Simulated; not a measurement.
Reactions of `CBP`.

Isolated molecules relaxed with PBE0-D4/def2-TZVP; ΔE leaves out vibrations. CCSD(T)/CBS adds triple-zeta CCSD(T) − MP2 to the extrapolated MP2 energy (def2 sets, frozen cores). This one scheme is used for every species. For Ga outer-core shells are correlated without core-valence functions, which leaves a few kJ/mol of doubt a bond. Scalar relativity is left out up to krypton. One conformer a species, not always the lowest.

Problem. Order these by ΔE at CCSD(T)/CBS, lowest first. (Estimate.)
A. `CBP` + `[SiH3][AlH][Cl]` → `P[SiH2][AlH][Cl]` + `BC`
B. `CBP` + `[SiH3][CH2][GaH2]` → `CB[CH2][GaH2]` + `[SiH3]P`
C. `CBP` + `O[SiH2]O` → `O[SiH2]OP` + `BC`
D. `CBP` + `CO[Si](C)(N)F` → `C[Si](N)(F)P` + `CBOC`
E. `CBP` + H₂O → `CBO` + PH₃
F. `CBP` + `N#CC(N)O[SiH3]` → `CBC(N)C#N` + `[SiH3]OP`

Solution. E (-114.6 kJ/mol), F (-41.2 kJ/mol), D (-27.7 kJ/mol), B (-18.3 kJ/mol), A (+6.8 kJ/mol), C (+48.0 kJ/mol).

Largest T1 diagnostic: 0.015, for `CBP`.

Wall times of runs on species here: PBE0-D4/def2-TZVP vibrational analysis (14 runs), 0.8 s to 3.2 min each. They ran on 2 to 4 threads of various AMD EPYC, Arm Neoverse and Intel Xeon processors (where recorded). Some shared hosts; development build.
